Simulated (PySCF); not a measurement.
C4H10N, doublet, at a GFN2-xTB geometry. Base run: PySCF with CCSD/STO-3G.

Here is a job for PySCF.
```python
from pyscf import gto, scf, cc

mol = gto.Mole()
mol.atom = '''
    C     0.19015195    1.21024700   -0.90299999
    C     0.03242255    0.04208387    0.08152079
    C     0.52550450   -1.26421204   -0.61543363
    C    -1.44634897   -0.16396132    0.45490665
    N     0.77388566    0.15688990    1.26245358
    H    -0.40178292    1.04011783   -1.79922751
    H    -0.14568609    2.13415615   -0.43541975
    H     1.23304723    1.32920529   -1.19355765
    H     0.43150083   -2.09978383    0.07115875
    H    -0.08013764   -1.44392391   -1.49952948
    H     1.56825145   -1.15958780   -0.90388770
    H    -1.52798287   -0.95846955    1.19019740
    H    -1.84204757    0.74969235    0.89091934
    H    -2.02909234   -0.42089903   -0.42560978
    H     1.56635023    0.78631822    1.15981821
'''
mol.basis = 'sto-3g'
mol.spin = 1
mol.verbose = 4
mol.build()

mf = scf.UHF(mol)
mf.kernel()

mycc = cc.CCSD(mf)
mycc.kernel()
print('E(CCSD) = %.10f' % mycc.e_tot)
mf.analyze()
```

Variants of this job, named by their change:

```csv
change,ΔE vs base (mEh),MP2 correlation (Eh),CC correlation without the perturbative part (Eh),basis functions
base,0.000,-0.23507,-0.31340,35
cc.level_shift = 0.2,0.000,-0.23507,-0.31340,35
cc.conv_tol = 1e-9,0.000,-0.23507,-0.31340,35
method = cisd,(withheld),-,-,35
method = mp2,(withheld),-0.23507,-,35
frozen = 4,1.444,-0.23344,-0.31196,35
density fitting = JK and correlation,-0.558,-0.23500,-0.31335,35
method = ccsd(t),(withheld),-0.23507,-0.31340,35
cc.iterative_damping = 0.8,0.000,-0.23507,-0.31340,35
cart = on,0.000,-0.23507,-0.31340,35
```

### Question
Some entries are withheld; supply them.

### Answer

- method = cisd, ΔE vs base (mEh): 36.849
- method = mp2, ΔE vs base (mEh): 78.333
- method = ccsd(t), ΔE vs base (mEh): -2.148

Open shells are given as the SCF converged; they aren't shown to be the lowest states, and a large step between rows can be another state.
